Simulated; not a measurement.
Results of a calculation; reference values are marked as such.
Spin-orbit splitting of the highest occupied p, d or f shell (eV) across the periodic table, neutral atoms in their NIST ground configurations, period by period with the f blocks last; some elements are not shown. Code: a radial shooting solver on a logarithmic mesh with Libxc functionals. Model: Dirac Kohn-Sham, PBE, spin-unpolarised, spherical densities, finite nucleus; open shells fill j = l - 1/2 first; Fermi nuclear charge, rms radius of each element as measured or else 0.836 A^(1/3) + 0.57 fm.

B 0.00324(2p)  C 0.00874(2p)  N 0.0191(2p)  O 0.0365(2p)  F 0.0636(2p)  Ne 0.103(2p)
Mg 0.288(2p)  Al 0.0163(3p)  Si 0.0315(3p)  P 0.0535(3p)  S 0.0837(3p)  Cl 0.124(3p)  Ar 0.176(3p)
K 0.267(3p)  Ca 0.384(3p)  Sc 0.0302(3d)  Ti 0.0461(3d)  V 0.0655(3d)  Cr 0.0771(3d)  Mn 0.118(3d)  Fe 0.152(3d)  Co 0.192(3d)  Ni 0.239(3d)  Cu 0.270(3d)  Zn 0.357(3d)  Ga 0.115(4p)  Ge 0.185(4p)  As 0.271(4p)  Se 0.374(4p)  Br 0.495(4p)  Kr 0.636(4p)
Rb 0.879(4p)  Sr 1.16(4p)  Zr 0.128(4d)  Nb 0.153(4d)  Mo 0.203(4d)  Tc 0.285(4d)  Ru 0.321(4d)  Rh 0.391(4d)  Pd 0.435(4d)  Ag 0.557(4d)  Cd 0.696(4d)  In 0.295(5p)  Sn 0.435(5p)  Sb 0.600(5p)  Te 0.787(5p)  I 0.996(5p)  Xe 1.23(5p)
Cs 1.63(5p)  Ba 2.07(5p)  Lu 0.312(5d)  Hf 0.439(5d)  Ta 0.571(5d)  W 0.711(5d)  Re 0.868(5d)  Os 1.04(5d)  Ir 1.22(5d)  Pt 1.32(5d)  Au 1.53(5d)  Hg 1.83(5d)  Tl 0.991(6p)  Pb 1.37(6p)  Bi 1.85(6p)  Po 2.37(6p)  At 2.94(6p)  Rn 3.55(6p)
Fr 4.55(6p)  Ra 5.62(6p)  Lr 1.02(7p)  Rf 0.834(6d)  Db 1.07(6d)  Sg 1.31(6d)  Bh 1.58(6d)  Hs 1.87(6d)
La 0.187(5d)  Ce 0.201(5d)  Pr 0.338(4f)  Nd 0.400(4f)  Pm 0.466(4f)  Sm 0.536(4f)  Eu 0.612(4f)  Gd 0.264(5d)  Tb 0.781(4f)  Dy 0.874(4f)  Ho 0.974(4f)  Er 1.08(4f)  Tm 1.19(4f)  Yb 1.32(4f)
Ac 0.372(6d)  Th 0.510(6d)  Pa 0.689(5f)  U 0.479(6d)  Np 0.502(6d)  Pu 0.990(5f)  Am 1.14(5f)  Cm 0.553(6d)  Bk 1.44(5f)  Cf 1.60(5f)  Es 1.77(5f)  Fm 1.95(5f)  Md 2.14(5f)  No 2.33(5f)

Timing: 102 timed runs behind this took 0.04 to 0.32 s of wall time each (median 0.15 s), on one thread (processor not recorded).
